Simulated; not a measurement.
Results of a calculation; reference values are marked as such.
All-electron atom: At3+ in [Hg] 6p2.

Code: a radial shooting solver on a logarithmic mesh with Libxc functionals. Model: Dirac Kohn-Sham, Wu-Cohen GGA, spin-unpolarised, spherical densities, point nucleus; open shells fill j = l - 1/2 first.

Energy parts (eV):
part                       energy
total                  -623802.17
kinetic                 736821.30
electron-nucleus      -1585292.59
Hartree                 235918.09
exchange-correlation    -11248.97

Orbitals (lengths in bohr, moments of r in powers of bohr):
orbital	occ.	eigenvalue (eV)	<r>
1s1/2	2	-95780.25	0.01528
2s1/2	2	-17370.78	0.06356
2p1/2	2	-16704.59	0.05196
2p3/2	4	-14103.62	0.06126
3s1/2	2	-4259.478	0.1653
3p1/2	2	-3958.148	0.1559
3p3/2	4	-3371.816	0.1728
3d3/2	4	-2881.950	0.1498
3d5/2	6	-2758.701	0.1549
4s1/2	2	-1025.269	0.3631
4p1/2	2	-893.1428	0.3632
4p3/2	4	-746.6658	0.3983
4d3/2	4	-532.7483	0.4000
4d5/2	6	-505.4475	0.4111
4f5/2	6	-226.6724	0.4149
4f7/2	8	-220.1767	0.4208
5s1/2	2	-215.0004	0.7888
5p1/2	2	-167.7795	0.8342
5p3/2	4	-137.8489	0.9198
5d3/2	4	-70.7364	1.097
5d5/2	6	-66.7815	1.132
6s1/2	2	-46.5806	1.854
6p1/2	2	-34.8545	2.108
6p3/2	0	-30.6615	2.324

The highest occupied level is 6p1/2 at -34.855 eV. The density falls to 0.001 e/bohr^3 at r = 3.65 bohr. For comparison, the ionisation energy in NIST's Atomic Spectra Database is 39.650 eV (semi-empirical). In exact Kohn-Sham theory the highest level is minus the ionisation energy, but local and semilocal functionals leave it too shallow, through self-interaction and a potential that decays too fast; potentials with the right tail come closer.

Beside tabulated values, note that spin-unpolarised runs miss the spin-polarisation part of the exchange energy of open shells.

Timing: the calculation behind this needed 0.21 s (wall time) on one thread (processor not recorded).
